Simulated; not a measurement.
Values are calculated unless marked as measured or tabulated.
Task: The polonium ion Po72+, configuration [Ne] 3s2. Level of theory: non-relativistic Kohn-Sham, PBE, spin-polarised, spherical densities, point nucleus; relativity is left out, which matters for an element this heavy (a radial shooting solver on a logarithmic mesh with Libxc functionals). Some entries of the table are withheld. Estimate them.

orbital  occ.  eigenvalue (eV)  <r> (bohr)  <1/r> (bohr^-1)
1s          2        -89612.54     0.01800            83.48
2s          2              (1)         (2)            20.01
2p          6        -19835.03     0.06286            19.99
3s          2        -8573.450      0.1732            8.569

Result: 
(1) 2s eigenvalue (eV): -20250.53
(2) 2s <r> (bohr): 0.07454

The run behind this needed 0.06 s on one thread (processor not recorded).
